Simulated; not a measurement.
CH4Cl2MoO3 (`C[O][Mo](=[O])([OH])([Cl])[Cl]`), one more setting.

```yaml
crystal:
  periodic: [false, false, false]
  atoms:
    - {symbol: C, position_ang: [0.251757, -1.685305, 0.567752]}
    - {symbol: O, position_ang: [-0.509493, -0.865773, -0.059743]}
    - {symbol: Mo, position_ang: [-0.501818, 0.773945, -0.474597]}
    - {symbol: O, position_ang: [-1.811694, 0.874014, -1.232547]}
    - {symbol: O, position_ang: [0.031926, 2.398285, -0.599977]}
    - {symbol: Cl, position_ang: [-0.700333, 1.135010, 1.616251]}
    - {symbol: Cl, position_ang: [1.164532, 0.276767, -1.709692]}
    - {symbol: H, position_ang: [1.150342, -1.725272, 0.112541]}
    - {symbol: H, position_ang: [-0.174717, -2.594054, 0.560950]}
    - {symbol: H, position_ang: [0.373389, -1.371152, 1.517903]}
    - {symbol: H, position_ang: [0.786277, 2.731005, -0.279980]}
basis:
  gaussian: {orbitals: "6-311G**"}
hamiltonian: {xc: {name: r2SCANh}, dispersion: d3bjatm}
output: {forces: true}
```

```sh
$ dft run in.yaml --threads 2 --pin off --events-out ev --progress --plain --max-ram 32768MiB --backend cpu
```

Shortened log:

```
Error: <dir> can't be read: No such file or directory (os error 2)
```
